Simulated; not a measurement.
Ac, configuration [Rn] 6d1 7s2 (the NIST ground configuration). All-electron calculation, scalar-relativistic Kohn-Sham, LDA (Slater exchange, Perdew-Wang correlation), spin-unpolarised, spherical densities, point nucleus. Program: a radial shooting solver on a logarithmic mesh with Libxc functionals. Some entries of the table are withheld. Estimate them.

orbital,occ.,eigenvalue (eV),r(max) (bohr),<r> (bohr)
1s,2,-107044.0,0.008610,0.01432
2s,2,-19762.35,0.05079,0.06019
2p,6,-16594.07,0.04304,0.05564
3s,2,-4927.727,0.1436,0.1553
3p,6,-4041.005,(1),(2)
3d,10,-3233.139,0.1187,0.1443
4s,2,-1223.518,0.3203,(3)
4p,6,(4),0.3410,0.3628
4d,10,-628.9887,0.3447,0.3776
4f,14,-301.0526,0.3016,0.3788
5s,2,-262.8709,0.6732,0.7135
5p,6,-175.1048,0.7483,(5)
5d,10,-80.1805,0.8574,0.9611
6s,2,-40.8297,(6),1.596
6p,6,-20.2510,1.747,1.975
7s,2,-4.0856,3.718,4.304
6d,1,-2.3733,2.664,3.538
7p,0,-1.2504,5.235,6.210

Answer. 
(1) 3p r(max) (bohr): 0.1455
(2) 3p <r> (bohr): 0.1588
(3) 4s <r> (bohr): 0.3378
(4) 4p eigenvalue (eV): -933.5785
(5) 5p <r> (bohr): 0.8046
(6) 6s r(max) (bohr): 1.458

Time and hardware: the calculation behind this needed 0.24 s (wall time) on one thread (processor not recorded).
